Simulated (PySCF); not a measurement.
Predicted microwave data (PBE0/pcSseg-1 in PySCF (dipole) on a GFN2-xTB geometry, gas phase) for one isomer of C6H13NSi2:

| Property | Result |
| --- | --- |
| Rotational constants | A = 1775, B = 912.9, C = 697.5 MHz |
| Dipole components | \|μa\| = 0.40 D, \|μb\| = 0.88 D, \|μc\| = 0.06 D |
| Inertial defect | -113.85 u·Å² |
| κ | -0.60 |

**Question.** Which structure is it? (One computed conformer of each.)
A. `[CH:1]#[C:2][Si@:3]1([CH3:4])[CH2:5][C@@H:6]([NH:7][SiH3:8])[CH2:9]1` with C5–C6–N7–Si8 -87°, C2–Si3–C5–C6 -101°, Si3–C5–C6–N7 -134°, C5–C6–C9–Si3 11°, C2–Si3–C9–C6 101°
B. `[CH3:1][CH2:2][Si@@H:3]1[CH2:4][SiH2:5][C@H:6]1[CH2:7][C:8]#[N:9]` with C1–C2–Si3–C4 -73°, Si5–C6–C7–C8 173°
C. `[CH2:1]=[CH:2]/[CH:3]=[CH:4]/[C:5](=[CH2:6])[N:7]([SiH3:8])[SiH3:9]` with C1–C2–C3–C4 -178°, C3–C4–C5–C6 -166°
D. `[CH2:1]=[CH:2][CH2:3][NH:4][Si@@H:5]1[CH:6]=[CH:7][CH2:8][SiH2:9]1` with C1–C2–C3–N4 0°, C2–C3–N4–Si5 85°, C3–N4–Si5–C6 174°
E. `[H]/[N:1]=[CH:2]/[CH:3]=[C:4]1[CH2:5][SiH2:6][CH2:7][SiH2:8][CH2:9]1` with N1–C2–C3–C4 -8°, C3–C4–C5–Si6 -97°, C4–C5–Si6–C7 -51°, C5–Si6–C7–Si8 41°, Si6–C7–Si8–C9 -43°
F. `[CH2:1]=[N:2][CH2:3][C@@H:4]1[CH2:5][SiH2:6][CH:7]=[C:8]1[SiH3:9]` with C1–N2–C3–C4 127°, N2–C3–C4–C5 176°, C3–C4–C5–Si6 -99°, C4–C5–Si6–C7 -16°, C5–Si6–C7–C8 9°, C3–C4–C8–C7 107°

**Answer.** E. It is [H]/N=C/C=C1C[SiH2]C[SiH2]C1, an asymmetric top, point group C1. The candidates at the same level (rigid rotor, commonest isotopes):

```
                        SMILES  A (MHz)  B (MHz)  C (MHz)  μa (D)  μb (D)  μc (D)  Δ (u·Å²)  point group                        rotor
  C=C/C=C/C(=C)N([SiH3])[SiH3]     1615    653.6    602.1    0.33    0.18    0.11   -246.75           C1               asymmetric top
C#C[Si@]1(C)C[C@@H](N[SiH3])C1     2387    530.2    481.1    1.06    0.86    0.25   -114.35           C1  near-prolate asymmetric top
  C=NC[C@@H]1C[SiH2]C=C1[SiH3]     1820    862.6    642.8    0.83    2.67    0.29    -77.47           C1               asymmetric top
  [H]/N=C/C=C1C[SiH2]C[SiH2]C1     1775    912.9    697.5    0.40    0.88    0.06   -113.85           C1               asymmetric top
      C=CCN[Si@@H]1C=CC[SiH2]1     2546    626.5    553.5    0.34    0.32    0.64    -92.10           C1  near-prolate asymmetric top
   CC[Si@@H]1C[SiH2][C@H]1CC#N     1170    996.3    579.8    1.75    3.27    0.14    -67.66           C1               asymmetric top
```

`C=C/C=C/C(=C)N([SiH3])[SiH3]` has B 28 % too low; `CC[Si@@H]1C[SiH2][C@H]1CC#N` has A 34 % too low; `C#C[Si@]1(C)C[C@@H](N[SiH3])C1` has B 42 % too low; `C=CCN[Si@@H]1C=CC[SiH2]1` has A 43 % too high; `C=NC[C@@H]1C[SiH2]C=C1[SiH3]` has C 8 % too low. No structure here is proved a minimum.

Run times: 6 timed runs behind this (PBE0/pcSseg-1 NMR shielding; inputs of 22 atoms) took 56 s to 2.6 min of wall time each (median 98 s), on one thread of various AMD EPYC, Arm Neoverse and Intel Xeon processors. The hosts were shared with other jobs.
